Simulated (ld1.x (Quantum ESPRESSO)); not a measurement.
lawrencium (Lr): PAW pseudisation with PBEsol, fully relativistic reference atom.

Lr, PAW, made with ld1.x (Quantum ESPRESSO) 7.5 (PBEsol, fully relativistic). Core [Xe] 4f14 5d10, reference 5f14 6s2 6p6 6d0 7s1 7p0 (charge +2). Waves: 6s (bound): rcut 1.50, rcutus 1.75 bohr; 7s (bound): rcut 1.50, rcutus 1.75 bohr; 6p (bound): rcut 2.05, rcutus 2.30 bohr; 7p (bound, empty): rcut 2.05, rcutus 2.30 bohr; 6d (bound, empty): rcut 3.20, rcutus 3.65 bohr; 6d channel at 3.5 Ry: rcut 3.20, rcutus 3.65 bohr; 5f (bound): rcut 1.55, rcutus 1.65 bohr; 5f channel at 2.7 Ry: rcut 1.55, rcutus 1.65 bohr. Local part: all-electron potential smoothed inside 2.00 bohr (lloc = -2). Core correction: Bessel-smoothed model core, default radius (core density twice the valence density). Augmentation charge: BESSEL, radius 1.70 bohr.

Open shells are filled in proportion to 2j + 1 (rel_dist='average').

All-electron outer shells of the reference configuration (PBEsol, scalar-relativistic, ld1.x):

```json
{"shell": "5p", "level (eV)": "-335.72", "outermost node (bohr)": "0.34", "outermost maximum (bohr)": "0.58"}
{"shell": "5d", "level (eV)": "-174.47", "outermost node (bohr)": "0.36", "outermost maximum (bohr)": "0.64"}
{"shell": "6s", "level (eV)": "-87.73", "outermost node (bohr)": "0.62", "outermost maximum (bohr)": "1.07"}
{"shell": "6p", "level (eV)": "-46.27", "outermost node (bohr)": "0.72", "outermost maximum (bohr)": "1.32"}
{"shell": "5f", "level (eV)": "-28.26", "outermost node (bohr)": "0.35", "outermost maximum (bohr)": "0.76"}
{"shell": "7s", "level (eV)": "-18.25", "outermost node (bohr)": "1.39", "outermost maximum (bohr)": "2.66"}
{"shell": "6d", "level (eV)": "-15.53", "outermost node (bohr)": "0.86", "outermost maximum (bohr)": "1.92"}
{"shell": "7p", "level (eV)": "-11.47", "outermost node (bohr)": "1.79", "outermost maximum (bohr)": "3.59"}
```

Calculated quality:

```
Configuration tests : test run stopped at test 5 of 7 (negative rho)
```

The ghost test of this file was not conclusive.

Generation and tests took about 4.2 s on one core of a shared server CPU.
